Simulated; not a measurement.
Th II, configuration [Rn] 6d1 7s2.

Method: non-relativistic Kohn-Sham, exchange-only B88, spin-unpolarised, spherical densities, point nucleus; relativity is left out, which matters for an element this heavy; computed with a radial shooting solver on a logarithmic mesh with Libxc functionals.

Energy parts (eV):
part                   energy
total              -662852.99
kinetic             662852.99
electron-nucleus  -1571709.50
Hartree             257306.92
exchange            -11303.41

Orbitals (lengths in bohr, moments of r in powers of bohr; <r^-3> diverges for s and p1/2):
orbital  occ.  eigenvalue (eV)      <r>   <1/r>  <r^-3>
1s          2        -95977.78  0.01680   89.44       -
2s          2        -16569.93  0.07040   21.19       -
2p          6        -16018.37  0.05938   21.23   26270
3s          2        -4146.855   0.1756   8.321       -
3p          6        -3878.512   0.1666   8.285    5912
3d         10        -3377.046   0.1445   8.233    1073
4s          2        -1036.702   0.3766   3.747       -
4p          6        -914.0704   0.3765   3.669    1504
4d         10        -685.7986   0.3740   3.514   249.1
4f         14        -370.8195   0.3638   3.265   62.80
5s          2        -232.2992   0.7851   1.720       -
5p          6        -185.8128   0.8210   1.630   347.6
5d         10        -105.2275   0.9208   1.427   47.25
6s          2         -42.7288    1.721  0.7507       -
6p          6         -29.4011    1.919  0.6689   60.52
6d          1         -10.4709    2.692  0.4741   4.994
7s          2          -8.2642    4.177  0.2986       -

The highest occupied level is 7s at -8.264 eV. Summed over all electrons, <r^2> = 99.68 bohr^2, which gives a Langevin (diamagnetic) susceptibility term of -78.9 x 10^-6 cm^3/mol.

Run time: the calculation behind this took 0.18 s of wall time on one thread (processor not recorded).
